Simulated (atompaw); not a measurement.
# Scattering properties, PAW (atompaw) potential for fermium (Fm)

- Element: Fm (Z = 100)
- Generator: atompaw 4.2.0.5
- Type: PAW
- Functional: PBE
- Relativity: scalar-relativistic
- Frozen core: [Xe] 4f14 5d10 6s2
- Valence charge: 20
- Reference configuration: 5f12 6p6 6d0 7s2 7p0
- Partial waves: 7s (bound); 7s channel at 1.45 Ry; 6p (bound); 7p (bound, empty); 6d (bound, empty); 6d channel at 0.35 Ry; 5f (bound); 5f channel at -0.05 Ry
- Local potential: troulliermartins scheme with l = 4 at 0 Ry, radius 2.85 bohr
- Core correction: smooth core density matched at 2.35 bohr
- Augmentation charge: besselshape compensation charge, radius 2.35 bohr; PAW radius 3.00 bohr; waves and projectors: bloechl

The phase is arctan(r·u′/u) with u = r·R(r), unwrapped; energies in Ry, scanned from -4 to 5 Ry. A pole is an energy at which the radial function vanishes at the test radius. The pseudo phase is shifted by a multiple of π to meet the all-electron one at the reference energy, and phase errors are pseudo minus all-electron; the curves can meet again beyond the range given. Levels narrower than the energy grid can be missing from the lists of poles.

Q: For each channel, where are the poles, and over which energies does the pseudopotential scatter like the atom?

A:

```tsv
channel	radius (bohr)	reference energy (Ry)	poles, all-electron	poles, pseudo	unbroken range about the reference energy with phases within 0.05 rad	phase error 1 Ry above the reference energy (rad)
s	3.01	-0.30	1.83	-1.46, 1.84	-1.4 to 4.3	+0.000
p	3.01	-0.06	-1.70, 3.71	-1.70, 3.51	below 4.8	-0.010
d	3.01	-0.04	0.89	0.87, 1.22	below 1.0	-0.015
f	3.01	-0.37	-0.32, 3.79	-0.32, 4.31	below 1.5	+0.001
```

Note: ghost state, extra bound levels that the all-electron valence spectrum of the same l lacks: s at -20.0 eV. A true bound ghost makes a file unfit for plane-wave use.

Phases in the d channel:

```csv
E (Ry),all-electron,pseudo
-4.00,1.402,1.401
-3.76,1.397,1.395
-3.52,1.391,1.389
-3.28,1.384,1.382
-3.04,1.376,1.374
-2.80,1.367,1.365
-2.56,1.357,1.355
-2.32,1.345,1.343
-2.08,1.330,1.329
-1.84,1.313,1.311
-1.60,1.291,1.289
-1.36,1.262,1.260
-1.12,1.222,1.220
-0.88,1.161,1.160
-0.64,1.060,1.058
-0.40,0.851,0.850
-0.16,0.291,0.291
0.08,-0.739,-0.739
0.32,-1.243,-1.243
0.56,-1.440,-1.440
0.80,-1.542,-1.546
1.04,-1.610,-1.645
1.28,-1.663,-4.749
1.52,-1.711,-4.810
1.76,-1.760,-4.851
2.00,-1.816,-4.888
2.24,-1.887,-4.927
2.48,-1.990,-4.970
2.72,-2.158,-5.020
2.96,-2.480,-5.084
3.20,-3.095,-5.170
3.44,-3.764,-5.292
3.68,-4.137,-5.479
3.92,-4.325,-5.775
4.16,-4.433,-6.207
4.40,-4.502,-6.672
4.64,-4.551,-7.020
4.88,-4.588,-7.240
```

The atompaw run behind this needed 32 s of wall time on one thread (processor not recorded).
